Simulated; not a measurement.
**Match the barriers**

Saddle point of CH6GaNS, closed shell (CH₆GaNS ([CH3][Ga]([NH2])[SH]) → CH₃GaS ([CH3][Ga][S]) + NH₃ (still joined by a long Ga–N bond); bonds formed: N2–H4; bonds broken: S3–H4; bonds weakened to dative contacts: Ga1–N2), PBE0-D4/def2-TZVP structure:

```csv
atom,x (Å),y (Å),z (Å)
Ga1,-0.5660,0.0485,-0.0271
N2,0.7009,-0.2505,-1.5171
S3,-2.1093,-0.0018,-1.5023
H4,-0.6157,-0.2054,-2.0589
C5,-0.0673,0.2369,1.8453
H6,1.3387,0.4921,-1.7819
H7,1.2052,-1.1286,-1.5753
H8,0.3617,-0.6994,2.2086
H9,-0.9345,0.4886,2.4556
H10,0.6863,1.0196,1.9532
```

Basis: def2-TZVPP, with def2-QZVPP for the basis limit; cores frozen in the correlated methods. Filled d shells of the heavier atoms are correlated. The def2 sets are not built for correlating such inner shells, so the correlated values are less sure here. Extrapolation: Hartree–Fock as exp(−7.88 √X), correlation as X^−2.97. Four methods, as single points on the PBE0-D4 structures, gave these electronic barriers from the start structure: 17.81, 24.62, 29.28, 41.27 kcal/mol.

Q: The methods were, in alphabetical order, CCSD(T), HF, r2SCAN-D4, SPW92. Which gave which? (A judgement: the text doesn't fix the answer.)

A: The calculation gives: SPW92 17.81; r2SCAN-D4 24.62; CCSD(T) 29.28; HF 41.27 kcal/mol. For comparison, CCSD(T) at an estimated basis limit (MP2 extrapolated from triple and quadruple zeta, plus CCSD(T) − MP2 in triple zeta) gives 29.06 kcal/mol.

No T1 diagnostic of these runs exceeds 0.015.

Labels in which every atom is bracketed show which atoms are joined, not bond orders.

For scale, one of the runs: CCSD(T)/def2-TZVPP, 236 basis functions, launched by `dft run in.yaml --threads 4 --pin off --events-out ev --progress --plain --max-ram 9574MiB`. The run took 3.1 min on 4 CPU threads of an Intel Xeon (shared host), with 4.2 GiB of host memory at its peak.
